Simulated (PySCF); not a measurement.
In(F)2(OH)(OH2) (F2H3InO2), SMILES O.[OH][In]([F])[F] (of its parts, which are bonded in the computed structure), neutral, multiplicity 1. Atoms are numbered in the order given.

```xyz
8

In     0.1418    -0.0842    -0.1553
F      0.6797     1.6498     0.6726
F      1.2097    -1.6308     0.3972
O     -1.0321    -0.0145    -1.7697
H     -0.9162    -0.8011    -2.3220
O     -1.4391     0.3784     1.4644
H     -2.3034     0.6262     1.1002
H     -0.9615     1.2185     1.6443
```

Geometry optimised at B3LYP-D3(BJ)/def2-SVP. The def2 effective core potentials stand for the cores of In; spin–orbit coupling is left out. The values are those of a single conformer.

Method: M06-2X/def2-TZVP run with PySCF.

ESP charges are fitted to the potential on shells at 1.4 to 2.0 van der Waals radii. Atomic charges (e):

```tsv
atom	ESP fit	Mulliken	Löwdin
In1	1.33	(withheld)	0.48
F2	-0.53	-0.59	-0.32
F3	-0.51	-0.54	-0.28
O4	-0.83	-0.74	-0.34
H5	0.40	(withheld)	0.17
O6	-0.69	-0.64	-0.12
H7	0.43	(withheld)	0.20
H8	0.41	(withheld)	0.21
```

Q: What belongs in the gaps? (Estimate from the structure and the level; the computed values follow.)

A: 
- In1, Mulliken: 1.40
- H5, Mulliken: 0.33
- H7, Mulliken: 0.38
- H8, Mulliken: 0.40
